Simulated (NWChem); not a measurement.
System: bifluoride (HF₂ anion); SMILES of its parts F.[F-]

Output (shortened):

```
             Northwest Computational Chemistry Package (NWChem) 7.3.0
             --------------------------------------------------------

                             Geometry "geometry" -> ""
                             -------------------------

 Output coordinates in angstroms (scale by  1.889725989 to convert to a.u.)

  No.       Tag          Charge          X              Y              Z
 ---- ---------------- ---------- -------------- -------------- --------------
    1 F                    9.0000     0.00000000     0.00000000    -1.15028900
    2 H                    1.0000     0.00000000     0.00000000     0.00000000
    3 F                    9.0000     0.00000000     0.00000000     1.15028900

 Effective nuclear repulsion energy (a.u.)      26.9122534133

                              NWChem Property Module
                              ----------------------

                                 NWChem DFT Module
                                 -----------------

 Summary of "ao basis" -> "ao basis" (spherical)
 ------------------------------------------------------------------------------
       Tag                 Description            Shells   Functions and Types
 ---------------- ------------------------------  ------  ---------------------
 F                         def2-tzvp                11       31   5s3p2d1f
 H                         def2-tzvp                 4        6   3s1p

            General Information
            -------------------
          SCF calculation type: DFT
          Wavefunction type:  closed shell.
          No. of atoms     :     3
          No. of electrons :    20
           Alpha electrons :    10
            Beta electrons :    10
          Charge           :    -1
          Spin multiplicity:     1
          Use of symmetry is: off; symmetry adaption is: off
          Maximum number of iterations: 150
          AO basis - number of functions:    68
                     number of shells:    26
          Convergence on energy requested:  1.00D-06
          Convergence on density requested:  1.00D-05
          Convergence on gradient requested:  5.00D-04

              XC Information
              --------------
                         B3LYP Method XC Potential
                     Hartree-Fock (Exact) Exchange  0.200
                        Slater Exchange Functional  0.800 local
                    Becke 1988 Exchange Functional  0.720 non-local
              Lee-Yang-Parr Correlation Functional  0.810
                  VWN I RPA Correlation Functional  0.190 local

             Grid Information
             ----------------
          Grid used for XC integration:  medium
          Radial quadrature: Mura-Knowles
          Angular quadrature: Lebedev.
          Tag              B.-S. Rad. Rad. Pts. Rad. Cut. Ang. Pts.
          ---              ---------- --------- --------- ---------
          F                   0.50       49           7.0       434
          H                   0.35       45           6.0       434
          Grid pruning is: on
          Number of quadrature shells:   143
          Spatial weights used:  Erf1

      Superposition of Atomic Density Guess
      -------------------------------------

 Sum of atomic energies:        -199.33596594

 Renormalizing density from      19.00 to     20

      Non-variational initial energy
      ------------------------------

 Total energy =    -205.042626
 1-e energy   =    -349.987071
 2-e energy   =     118.032192
 HOMO         =      -0.074098
 LUMO         =       0.462221

   convergence    iter        energy       DeltaE   RMS-Dens  Diis-err
 ---------------- ----- ----------------- --------- --------- ---------
 d= 0,ls=0.0,diis     1   -200.3546398286 -2.27D+02  8.96D-03  2.22D+00
 d= 0,ls=0.0,diis     2   -200.3355433764  1.91D-02  6.69D-03  1.86D+00
 d= 0,ls=0.0,diis     3   -200.4431452200 -1.08D-01  1.45D-03  1.17D-01
 d= 0,ls=0.0,diis     4   -200.4511549871 -8.01D-03  1.26D-04  5.39D-04
 d= 0,ls=0.0,diis     5   -200.4511943654 -3.94D-05  1.52D-05  8.19D-06
 d= 0,ls=0.0,diis     6   -200.4511949750 -6.10D-07  4.26D-07  5.47D-09

         Total DFT energy =     -200.451194975023
      One electron energy =     -340.297112777979
           Coulomb energy =      134.521197129552
    Exchange-Corr. energy =      -21.587532739853
 Nuclear repulsion energy =       26.912253413257

 Numeric. integr. density =       19.999994640875

                       DFT Final Molecular Orbital Analysis
                       ------------------------------------

 Vector    8  Occ=2.000000D+00  E=-7.646659D-02
              MO Center=  1.0D-06, -1.2D-06,  2.8D-08, r^2= 1.9D+00
   Bfn.  Coefficient  Atom+Function         Bfn.  Coefficient  Atom+Function
  ----- ------------  ---------------      ----- ------------  ---------------
     8      0.364566  1 F  pz                45      0.364566  3 F  pz
    11      0.280786  1 F  pz                48      0.280786  3 F  pz
    14      0.245497  1 F  pz                51      0.245498  3 F  pz
    37     -0.046198  2 H  pz

 Vector    9  Occ=2.000000D+00  E=-7.636993D-02
              MO Center=  1.8D-08,  1.7D-08,  3.4D-07, r^2= 1.8D+00
   Bfn.  Coefficient  Atom+Function         Bfn.  Coefficient  Atom+Function
  ----- ------------  ---------------      ----- ------------  ---------------
     6      0.264823  1 F  px                43     -0.264823  3 F  px
     7      0.237617  1 F  py                44     -0.237617  3 F  py
     9      0.206016  1 F  px                46     -0.206016  3 F  px
    10      0.184851  1 F  py                47     -0.184851  3 F  py
    12      0.181966  1 F  px                49     -0.181966  3 F  px

 Vector   10  Occ=2.000000D+00  E=-7.636992D-02
              MO Center= -1.1D-06,  1.2D-06,  8.0D-09, r^2= 1.8D+00
   Bfn.  Coefficient  Atom+Function         Bfn.  Coefficient  Atom+Function
  ----- ------------  ---------------      ----- ------------  ---------------
     7      0.264823  1 F  py                44     -0.264823  3 F  py
     6     -0.237617  1 F  px                43      0.237617  3 F  px
    10      0.206016  1 F  py                47     -0.206016  3 F  py
     9     -0.184851  1 F  px                46      0.184851  3 F  px
    13      0.181966  1 F  py                50     -0.181966  3 F  py

 Vector   11  Occ=0.000000D+00  E= 3.391644D-01
              MO Center=  1.7D-08, -2.8D-08,  3.7D-08, r^2= 3.7D+00
   Bfn.  Coefficient  Atom+Function         Bfn.  Coefficient  Atom+Function
  ----- ------------  ---------------      ----- ------------  ---------------
    34      2.151456  2 H  s                  5     -0.954261  1 F  s
    42     -0.954261  3 F  s                 14     -0.476788  1 F  pz
    51      0.476788  3 F  pz                33      0.154700  2 H  s
     3     -0.148608  1 F  s                 40     -0.148608  3 F  s
     8     -0.082785  1 F  pz                45      0.082785  3 F  pz

 Vector   12  Occ=0.000000D+00  E= 6.811335D-01
              MO Center=  3.6D-09,  2.3D-09,  4.4D-08, r^2= 1.5D+00
   Bfn.  Coefficient  Atom+Function         Bfn.  Coefficient  Atom+Function
  ----- ------------  ---------------      ----- ------------  ---------------
    33      1.627881  2 H  s                 34     -0.964113  2 H  s
     4     -0.412392  1 F  s                 41     -0.412392  3 F  s
    14     -0.324453  1 F  pz                51      0.324453  3 F  pz
     5      0.261036  1 F  s                 42      0.261036  3 F  s
    32      0.233563  2 H  s                  8     -0.210023  1 F  pz

 Vector   13  Occ=0.000000D+00  E= 7.344202D-01
              MO Center= -1.6D-09, -8.0D-10, -2.7D-09, r^2= 2.9D+00
   Bfn.  Coefficient  Atom+Function         Bfn.  Coefficient  Atom+Function
  ----- ------------  ---------------      ----- ------------  ---------------
    12      0.590022  1 F  px                49      0.590022  3 F  px
    13      0.530394  1 F  py                50      0.530394  3 F  py
     9     -0.352601  1 F  px                46     -0.352601  3 F  px
    10     -0.316967  1 F  py                47     -0.316967  3 F  py
     6     -0.173893  1 F  px                43     -0.173893  3 F  px

     Multipole analysis of the density
     ---------------------------------

     L   x y z        total         alpha         beta         nuclear
     -   - - -        -----         -----         ----         -------
     0   0 0 0     -1.000000    -10.000000    -10.000000     19.000000

     1   1 0 0     -0.000000     -0.000000     -0.000000      0.000000
     1   0 1 0      0.000000      0.000000      0.000000      0.000000
     1   0 0 1     -0.000000     -0.000000     -0.000000      0.000000

     2   2 0 0     -9.224629     -4.612315     -4.612315      0.000000
     2   1 1 0     -0.000000     -0.000000     -0.000000      0.000000
     2   1 0 1      0.000000      0.000000      0.000000      0.000000
     2   0 2 0     -9.224629     -4.612315     -4.612315      0.000000
     2   0 1 1     -0.000000     -0.000000     -0.000000      0.000000
     2   0 0 2    -15.974441    -50.513179    -50.513179     85.051918

 *** CALLING NEW AORESP DRIVER FOR CLOSED AND OPEN SHELLS ***
 Entering AOResponse driver routine

--------------------------------------------------------------------------------

          -----------------------------------------------
          Solving response equations for perturbing field
          -----------------------------------------------

 number of frequencies:     1
 frequency in a.u.:  0.0000000E+00
 Perturbing field: electric
 Using El. Dipole Length Gauge

 Setting up CPKS with frequency omega =      0.00000000 a.u.

 STATIC response

                                NWChem CPHF Module
                                ------------------

  scftype          =     RHF
  nclosed          =       10
  nopen            =        0
  variables        =      580
  # of vectors     =        3
  tolerance        = 0.10D-03
  level shift      = 0.00D+00
  max iterations   =       50
  max subspace     =       30

 SCF residual:    5.1925212901014938E-006

Iterative solution of linear equations
  No. of variables      580
  No. of equations        3
  Maximum subspace       30
        Iterations       50
       Convergence  1.0D-04

   iter   nsub   residual    time
   ----  ------  --------  ---------
     1      3    1.38D+00       1.7
     2      6    1.57D+00       2.1
     3      9    1.13D-01       2.5
     4     12    9.11D-03       2.9
     5     15    1.28D-03       3.3
     6     18    5.26D-05       3.7

 Electric Dipole Response Matrix (nonzero elements):

              1        2        3
    1    6.1077   0.0000  -0.0000
    2    0.0000   6.1077   0.0000
    3   -0.0000   0.0000  12.4919

 ------------------------------------------
 average:         8.23574 + I       0.00000

 DFT Linear Response polarizability / au
 Frequency  =       0.0000000 / au
              X              Y              Z
 -----------------------------------------------
 X       6.1076764      0.0000001     -0.0000001
 Y       0.0000001      6.1076763      0.0000001
 Z      -0.0000001      0.0000001     12.4918630
 -----------------------------------------------
 Eigenvalues =       6.1076764      6.1076763     12.4918630
 Isotropic   =       8.2357386
 Anisotropic =       6.3841866
 -----------------------------------------------

 Magnetic Dipole Response Matrix (nonzero elements):

 Exiting AOResponse driver routine
```

Level: B3LYP/def2-TZVP. Sets without diffuse functions describe the anion's extra electron poorly. Coordinates come from a B3LYP/def2-SVPD optimisation.

### Question
Reconstruct the input file.

### Answer
Several could match; the one computed here: the input that was run:
```
start job
memory heap 200 mb stack 900 mb global 1100 mb
charge -1
geometry units angstroms noautosym nocenter noautoz
  F      0.000000     0.000000    -1.150289
  H      0.000000     0.000000     0.000000
  F      0.000000     0.000000     1.150289
end
basis spherical
  * library def2-tzvp
end
dft
  xc b3lyp
  iterations 150
end
property
  response 1 0.0
end
task dft property
```
